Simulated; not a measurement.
Results at the PBE0-D4/def2-TZVP geometry: size of the dipole moment (B3LYP/def2-TZVPP) 1.67 D; HOMO–LUMO gap (ωB97M-V/def2-TZVPP) 11.57 eV; size of the dipole moment (PBE/def2-TZVPP) 1.64 D.

Each molecule was computed in one conformer, which needn't be the lowest.

**Question.** Which molecule gave them?
A. `CC(=N)[SeH]`
B. `C=COB(O)Cl`
C. `NC(N)(N)[SiH3]`
D. `CC(=O)OBCl`

**Answer.** B. The others give `NC(N)(N)[SiH3]`: 1.27, 10.54, 1.11; `CC(=O)OBCl`: 2.37, 11.80, 2.34; `CC(=N)[SeH]`: 1.68, 10.70, 1.58.

B3LYP here is the variant with VWN-RPA as its local correlation; programs differ in this.

Wall times of runs on species here: PBE0-D4/def2-TZVP vibrational analysis (2 runs), 84 s to 2.2 min each. They ran on 4 threads of Arm Neoverse V2 or Intel Xeon at 2.6 GHz. Shared hosts; development build.
